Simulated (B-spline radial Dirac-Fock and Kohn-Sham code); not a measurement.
These are calculated numbers from a radial B-spline solver; the model is relaxed Dirac-Fock hole states (ΔSCF) with Breit and QED corrections and a finite nucleus. Free neutral atoms.

Question: Order these X-ray lines by photon energy, lowest first.
A. As Lα1
B. Bk Mζ2
C. Ge Lβ6
D. Mo Lγ3
E. Ho Mγ
F. Tc Lα2

Answer: C (1211.6 eV), A (1283.9 eV), E (1577.1 eV), F (2421.7 eV), B (2786.9 eV), D (2835.9 eV).
